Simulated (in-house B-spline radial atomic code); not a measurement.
Orbital energies and mean radii along the 9-electron series, configuration 1s2 2s2 2p1/2(2) 2p3/2(3). The effective charge is n√(-2ε), a non-relativistic measure. Computed with an all-electron radial atomic-structure program (B-spline basis): Dirac-Hartree-Fock, jj configuration that fills j = l - 1/2 first, finite nuclei.

```json
{"ion": "Pt69+", "Z": "78", "energy of 2s1/2 (Eh)": "-742.66", "mean radius of 2s1/2 (bohr)": "0.070234", "energy of 2p1/2 (Eh)": "-725.53", "mean radius of 2p1/2 (bohr)": "0.057784", "energy of 2p3/2 (Eh)": "-658.96", "mean radius of 2p3/2 (bohr)": "0.065713", "effective charge of 2s1/2": "77.08"}
{"ion": "Au70+", "Z": "79", "energy of 2s1/2 (Eh)": "-765.81", "mean radius of 2s1/2 (bohr)": "0.069037", "energy of 2p1/2 (Eh)": "-748.32", "mean radius of 2p1/2 (bohr)": "0.056739", "energy of 2p3/2 (Eh)": "-677.66", "mean radius of 2p3/2 (bohr)": "0.064786", "effective charge of 2s1/2": "78.272"}
{"ion": "Hg71+", "Z": "80", "energy of 2s1/2 (Eh)": "?", "mean radius of 2s1/2 (bohr)": "?", "energy of 2p1/2 (Eh)": "?", "mean radius of 2p1/2 (bohr)": "?", "energy of 2p3/2 (Eh)": "?", "mean radius of 2p3/2 (bohr)": "?", "effective charge of 2s1/2": "?"}
{"ion": "Tl72+", "Z": "81", "energy of 2s1/2 (Eh)": "?", "mean radius of 2s1/2 (bohr)": "?", "energy of 2p1/2 (Eh)": "?", "mean radius of 2p1/2 (bohr)": "?", "energy of 2p3/2 (Eh)": "?", "mean radius of 2p3/2 (bohr)": "?", "effective charge of 2s1/2": "?"}
{"ion": "Pb73+", "Z": "82", "energy of 2s1/2 (Eh)": "-838.24", "mean radius of 2s1/2 (bohr)": "0.065601", "energy of 2p1/2 (Eh)": "-819.64", "mean radius of 2p1/2 (bohr)": "0.053736", "energy of 2p3/2 (Eh)": "-735.44", "mean radius of 2p3/2 (bohr)": "0.062144", "effective charge of 2s1/2": "81.89"}
{"ion": "Bi74+", "Z": "83", "energy of 2s1/2 (Eh)": "-863.41", "mean radius of 2s1/2 (bohr)": "0.064504", "energy of 2p1/2 (Eh)": "-844.43", "mean radius of 2p1/2 (bohr)": "0.052776", "energy of 2p3/2 (Eh)": "-755.26", "mean radius of 2p3/2 (bohr)": "0.061307", "effective charge of 2s1/2": "83.11"}
{"ion": "Po75+", "Z": "84", "energy of 2s1/2 (Eh)": "-889.11", "mean radius of 2s1/2 (bohr)": "0.063429", "energy of 2p1/2 (Eh)": "-869.75", "mean radius of 2p1/2 (bohr)": "0.051835", "energy of 2p3/2 (Eh)": "-775.35", "mean radius of 2p3/2 (bohr)": "0.06049", "effective charge of 2s1/2": "84.338"}
```

(1) Fill in the row of Hg71+.

(2) Fill in the row of Tl72+.

(3) How does the screening of 2s1/2 change?

Answers

(1) energy of 2s1/2 (Eh): -789.45; mean radius of 2s1/2 (bohr): 0.067867; energy of 2p1/2 (Eh): -771.6; mean radius of 2p1/2 (bohr): 0.055716; energy of 2p3/2 (Eh): -696.65; mean radius of 2p3/2 (bohr): 0.063883; effective charge of 2s1/2: 79.471.

(2) energy of 2s1/2 (Eh): -813.59; mean radius of 2s1/2 (bohr): 0.066722; energy of 2p1/2 (Eh): -795.37; mean radius of 2p1/2 (bohr): 0.054716; energy of 2p3/2 (Eh): -715.91; mean radius of 2p3/2 (bohr): 0.063003; effective charge of 2s1/2: 80.677.

(3) Z less the effective charge goes from 0.92 at Z = 78 to -0.34 at Z = 84; as the effective charge is taken from the energy by the non-relativistic formula, relativistic binding enters this too.

Cost: 7 timed runs behind this needed 0.13 to 0.19 s of wall time each (median 0.13 s), on one thread (processor not recorded).
